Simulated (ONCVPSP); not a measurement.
## Scattering properties, ONCV potential for neptunium

| Property | Result |
| --- | --- |
| Element | Np |
| Generator | ONCVPSP 4.0.1 |
| Type | optimised norm-conserving Vanderbilt (ONCV) |
| Functional | PBE |
| Relativity | fully relativistic |
| Frozen core | [Rn] |
| Valence charge | 7 |
| Reference configuration | 5f4 6d1 (charge +2) |
| Partial waves | s scattering state at 0.22 Ha: rc 4.20 bohr, ncon 5, nbas 8, qcut 1.9 1/bohr, 2 projectors, debl 3 Ha; p scattering state at 0.39 Ha: rc 3.45 bohr, ncon 4, nbas 7, qcut 2.9 1/bohr, 2 projectors, debl 3.2 Ha; 6d: rc 4.00 bohr, ncon 4, nbas 9, qcut 3.5 1/bohr, 2 projectors, debl 3.9 Ha; 5f: rc 1.50 bohr, ncon 3, nbas 8, qcut 10.5 1/bohr, 1 projector |
| Local potential | polynomial inside 0.95 bohr (lpopt 5, dvloc0 0 Ha) |
| Core correction | Teter function, fcfact 5.5, rcfact 1.1 |

Open shells are filled in proportion to 2j + 1.

In the s channel the program set the typed energies aside and used -0.557, 2.443 Ha. In the p channel the program set the typed energies aside and used 0.050, 3.250 Ha (j = l + 1/2; the other j can differ).

The phase is arctan(r·R′/R) of the radial function R(r), unwrapped; energies in Ha, scanned from -2 to 5 Ha. A pole is an energy at which the radial function vanishes at the test radius. The pseudo phase is shifted by a multiple of π to meet the all-electron one at the reference energy, and phase errors are pseudo minus all-electron; the curves can meet again beyond the range given. Levels narrower than the energy grid can be missing from the lists of poles.

For each channel, where are the poles, and over which energies does the pseudopotential scatter like the atom?

```json
{"channel": "s", "radius (bohr)": "4.27", "reference energy (Ha)": "-0.56", "poles, all-electron": "-0.33, 1.34, 3.81", "poles, pseudo": "-0.33, 1.21, 2.81, 4.39", "unbroken range about the reference energy with phases within 0.05 rad": "below 0.0", "phase error 1 Ha above the reference energy (rad)": "-0.255"}
{"channel": "p3/2", "radius (bohr)": "3.51", "reference energy (Ha)": "0.05", "poles, all-electron": "-1.24, 0.81, 3.85", "poles, pseudo": "0.77, 3.75", "unbroken range about the reference energy with phases within 0.05 rad": "-0.1 to 1.4", "phase error 1 Ha above the reference energy (rad)": "-0.019"}
{"channel": "p1/2", "radius (bohr)": "3.51", "reference energy (Ha)": "0.05", "poles, all-electron": "-1.62, 0.48, 3.35", "poles, pseudo": "0.26, 0.82, 3.35", "unbroken range about the reference energy with phases within 0.05 rad": "-1.4 to 0.2", "phase error 1 Ha above the reference energy (rad)": "-3.081"}
{"channel": "d5/2", "radius (bohr)": "4.07", "reference energy (Ha)": "-0.51", "poles, all-electron": "-0.41, 1.01, 3.28", "poles, pseudo": "-0.42, 0.30, 1.46, 3.28", "unbroken range about the reference energy with phases within 0.05 rad": "-0.6 to -0.4", "phase error 1 Ha above the reference energy (rad)": "-0.306"}
{"channel": "d3/2", "radius (bohr)": "4.07", "reference energy (Ha)": "-0.54", "poles, all-electron": "-0.45, 0.95, 3.19", "poles, pseudo": "-0.43, 3.11, 3.29", "unbroken range about the reference energy with phases within 0.05 rad": "-0.6 to -0.4", "phase error 1 Ha above the reference energy (rad)": "+2.417"}
{"channel": "f7/2", "radius (bohr)": "1.53", "reference energy (Ha)": "-0.62", "poles, all-electron": "0.70", "poles, pseudo": "0.72", "unbroken range about the reference energy with phases within 0.05 rad": "below 3.0", "phase error 1 Ha above the reference energy (rad)": "+0.002"}
{"channel": "f5/2", "radius (bohr)": "1.53", "reference energy (Ha)": "-0.66", "poles, all-electron": "0.60", "poles, pseudo": "0.63", "unbroken range about the reference energy with phases within 0.05 rad": "below 2.8", "phase error 1 Ha above the reference energy (rad)": "+0.003"}
```

Note: ghosts flagged at negative energy: s at -461.3 eV, p3/2 at -361.3 eV, p1/2 at -334.1 eV, d3/2 at -102.2 eV (a further GHOST(-) flag falls on a real empty level of the atom); GHOST(+) flagged for s at 77.9 eV, d3/2 at 89.1 eV. A true bound ghost makes a file unfit for plane-wave use.

Phases in the s channel:

```csv
E (Ha),all-electron,pseudo
-1.98,1.405,1.405
-1.62,1.371,1.370
-1.26,1.302,1.300
-0.90,1.045,1.039
-0.54,-1.274,-1.274
-0.18,-1.674,-1.686
0.18,-2.118,-2.387
0.54,-4.334,-4.460
0.90,-4.610,-4.646
1.26,-4.697,-4.721
1.62,-4.763,-4.785
1.98,-4.864,-4.891
2.34,-5.523,-5.558
2.70,-7.611,-7.685
3.06,-7.763,-10.752
3.42,-7.817,-10.903
3.78,-7.852,-10.949
4.14,-7.884,-10.978
4.50,-7.926,-11.002
4.86,-8.022,-11.028
```

The phases are scanned on a grid, which can step over a narrow ghost, so a range of agreement may be shorter than given.

Time and hardware: the ONCVPSP run behind this needed 7 s of wall time on one thread (processor not recorded).
